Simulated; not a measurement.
The numbers below are computed, except where a source is named.
Ru11+, 33 electrons, occupied as [Ar] 3d10 4s2 4p2 4d1 (not the ground configuration).

Code: a radial shooting solver on a logarithmic mesh with Libxc functionals. Model: scalar-relativistic Kohn-Sham, OLYP, spin-polarised, spherical densities, point nucleus; open shells are filled with parallel spins first (spin-orbit coupling, left out, can overturn this in heavy ions).

Energy parts (eV):
| part | energy |
|---|---|
| total | -122243.306 |
| kinetic | 126456.281 |
| electron-nucleus | -287430.037 |
| Hartree | 42211.740 |
| exchange-correlation | -3481.291 |

Orbitals (lengths in bohr, moments of r in powers of bohr; <r^-3> diverges for s and p1/2; r(90%) holds 90 % of the orbital's charge):
orbital  occ.  eigenvalue (eV)  r(90%)      <r>  <r^-3>  <1/r>
1s up       1        -22165.41  0.0599  0.03344       -  45.87
1s down     1        -22164.86  0.0599  0.03344       -  45.87
2s up       1        -3383.527   0.225   0.1456       -  10.37
2s down     1        -3382.830   0.225   0.1456       -  10.37
2p up       3        -3055.128   0.207   0.1269    3003  10.06
2p down     3        -3054.289   0.207   0.1269    3003  10.06
3s up       1        -775.8557   0.590   0.4006       -  3.616
3s down     1        -775.2617   0.590   0.4003       -  3.616
3p up       3        -667.7209   0.603   0.4002   522.6  3.447
3p down     3        -666.9816   0.601   0.3998   522.5  3.448
3d up       5        -494.4109   0.601   0.3791   71.01  3.227
3d down     5        -493.4493   0.599   0.3783   71.10  3.230
4s up       1        -273.6212    1.32   0.9254       -  1.493
4s down     1        -266.0029    1.33   0.9268       -  1.497
4p up       2        -239.2991    1.40   0.9739   110.4  1.397
4p down     0        -231.7934    1.42   0.9804   110.3  1.392
4d up       1        -186.2885    1.56    1.066   13.34  1.236
4d down     0        -179.5258    1.60    1.086   12.94  1.216

The highest occupied level is 4d up at -186.29 eV. The configuration is held as typed, so some empty levels lie below it. The density falls to 0.001 e/bohr^3 at r = 2.18 bohr. Summed over all electrons, <r^2> = 8.719 bohr^2, which gives a Langevin (diamagnetic) susceptibility term of -6.91 x 10^-6 cm^3/mol. Spin moment in Bohr magnetons: 3.

Time and hardware: the run behind this took 0.24 s of wall time on one thread of Arm Neoverse N1. The host was shared, so the time is rough.
